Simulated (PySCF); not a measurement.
# How methods differ on the ionisation energy of Fm(60+)

Fm(60+) [Kr] 4d4 (5D) → Fm(61+) [Kr] 4d3 (4F), as a difference of total energies. Calculation: PySCF 2.14, in an even-tempered Gaussian basis (18 s from 9.5 bohr⁻², ratio 2.5; 14 p from 12 bohr⁻², ratio 2.5; 8 d from 12 bohr⁻², ratio 2.5; 4 f from 52 bohr⁻², ratio 2.7; 3 g from 78 bohr⁻², ratio 2.7); scalar relativity by spin-free X2C-1e. Correlated levels: outer shells: [Ar] 3d10 frozen; virtual orbitals above 40 to 60 times the deepest correlated orbital energy dropped. The calculations carry no spin-orbit coupling.

| method | ionisation energy (eV) |
| --- | --- |
| UHF | 3941.0 |
| LDA | 3942.1 |
| PBE | 3941.9 |
| PBE0 | 3942.2 |
| r2SCAN | 3941.9 |
| MP2 (outer shells) | 3941.0 |
| SCS-MP2 (outer shells) | 3940.8 |

Spin-orbit coupling is strong in these open shells (close to jj coupling). The scalar numbers leave it out and a first-order estimate fails, so it can dominate the gap to the real levels.

Breit and QED terms and the two-electron picture change are absent.

For comparison: 3986 ± 10 eV (theoretical estimate listed by NIST; NIST Atomic Spectra Database, ionization energies).
